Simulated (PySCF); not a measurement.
MHg cations for M along the halogens

PBE with double-zeta basis sets in PySCF, for the lowest determinant that a PBE0 search found; no spin–orbit coupling. De refers to high-spin ground-configuration atoms (the charge goes to the atom of lower measured ionisation energy or higher electron affinity, which is not always the lowest computed limit). A positive dipole points towards Hg; it is taken about the centre of mass and depends on that origin.

```
 M     basis  charged atom  state (unpaired electrons)  Re (Å)  ωe (cm⁻¹)  De (eV)  μ (D)
 F  def2-SVP           Hg+      singlet (closed shell)   1.951        553     2.15   3.11
Cl  def2-SVP           Hg+      singlet (closed shell)   2.300        336     2.17   1.67
 I  def2-SVP           Hg+      singlet (closed shell)   2.626        174     2.26   1.89
At  def2-SVP           At+      singlet (closed shell)   2.726        144      n/a   2.60
```

The shortest bond is that of HgF⁺ (1.951 Å), the longest that of HgAt⁺ (2.726 Å).

Down a group the atoms grow and get heavier, so bonds lengthen and wavenumbers fall; this series shows no clear exception.

Spin–orbit coupling is left out, which matters for elements this heavy, above all for dissociation energies. For an ion De counts to the pair picked by the measured ionisation energies or electron affinities, which need not be the lowest pair at this level.
